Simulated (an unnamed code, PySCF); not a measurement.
Gas-phase reaction in SMILES: [CH2-][Si](O)(O)O -> C[Si]([O-])(O)O
Geometries: B3LYP-D3(BJ)/def2-TZVP minima from the unnamed code, one conformer each, not searched for the lowest. Frequencies are from the unnamed code or PySCF.

Wanted: isomerisation energy (enthalpy at 298 K, with B3LYP-D3(BJ) rigid-rotor harmonic-oscillator terms), in eV. Valence correlation only, unless marked. Spin-orbit coupling is left out. Non-relativistic. Anions need diffuse functions: aug- sets have them; def2-D sets add few; the other sets have none. CBS(X,Y): correlation extrapolated as X^-3; Hartree-Fock from the larger set. [CCSD(T)-MP2]/basis is that difference in the basis named.

| level | program | isomerisation energy (eV) |
|---|---|---|
| r2SCAN/def2-TZVPD | unnamed code | -1.35 |
| B3LYP-D3(BJ)/def2-TZVPD | unnamed code + dftd3 | … |
| PBE0-D4/def2-TZVP | unnamed code + dftd4 | -1.33 |
| BHLYP-D3(BJ)/def2-TZVPD | unnamed code + dftd3 | -1.35 |
| RI-MP2/CBS(aug-cc-pV(T+d)Z,aug-cc-pV(Q+d)Z)+[CCSD(T)-MP2]/aug-cc-pV(T+d)Z | unnamed code | … |

### Question
What belongs in the gaps?

### Answer

- B3LYP-D3(BJ)/def2-TZVPD, isomerisation energy (eV): -1.37
- RI-MP2/CBS(aug-cc-pV(T+d)Z,aug-cc-pV(Q+d)Z)+[CCSD(T)-MP2]/aug-cc-pV(T+d)Z, isomerisation energy (eV): -1.31
